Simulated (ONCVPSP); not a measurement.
# Logarithmic derivatives: C (Z = 6), ONCV

C, optimised norm-conserving Vanderbilt (ONCV), made with ONCVPSP 4.0.1 (PBE, scalar-relativistic). Core [He], reference 2s1 (charge +3). Waves: 2s: rc 1.10 bohr, ncon 4, nbas 8, qcut 5.4 1/bohr, 2 projectors, debl 3.6 Ha; p scattering state at 0.09 Ha: rc 1.10 bohr, ncon 4, nbas 7, qcut 7.1 1/bohr, 2 projectors, debl 1.6 Ha. Local part: polynomial inside 0.85 bohr (lpopt 4, dvloc0 2 Ha). Core correction: none.

In the p channel the program set the typed energies aside and used 0.050, 1.650 Ha.

The phase is arctan(r·R′/R) of the radial function R(r), unwrapped; energies in Ha, scanned from -4 to 5 Ha. A pole is an energy at which the radial function vanishes at the test radius. The pseudo phase is shifted by a multiple of π to meet the all-electron one at the reference energy, and phase errors are pseudo minus all-electron; the curves can meet again beyond the range given. Levels narrower than the energy grid can be missing from the lists of poles.

```csv
channel,radius (bohr),reference energy (Ha),"poles, all-electron","poles, pseudo",unbroken range about the reference energy with phases within 0.05 rad,phase error 1 Ha above the reference energy (rad)
s,1.12,-2.06,2.44,2.44,the whole range,-0.000
p,1.12,0.05,0.95,0.95,the whole range,-0.000
```

Phases in the s channel:

| E (Ha) | all-electron | pseudo |
| --- | --- | --- |
| -3.98 | 0.429 | 0.427 |
| -3.50 | 0.133 | 0.132 |
| -3.02 | -0.224 | -0.224 |
| -2.54 | -0.566 | -0.566 |
| -2.06 | -0.836 | -0.836 |
| -1.58 | -1.028 | -1.028 |
| -1.10 | -1.165 | -1.165 |
| -0.62 | -1.265 | -1.265 |
| -0.14 | -1.341 | -1.341 |
| 0.34 | -1.400 | -1.400 |
| 0.82 | -1.449 | -1.449 |
| 1.30 | -1.490 | -1.490 |
| 1.78 | -1.527 | -1.527 |
| 2.26 | -1.559 | -1.559 |
| 2.74 | -1.590 | -1.590 |
| 3.22 | -1.619 | -1.619 |
| 3.70 | -1.648 | -1.649 |
| 4.18 | -1.678 | -1.679 |
| 4.66 | -1.710 | -1.712 |

The ONCVPSP run behind this needed 3.8 s (wall time) on one thread (processor not recorded).
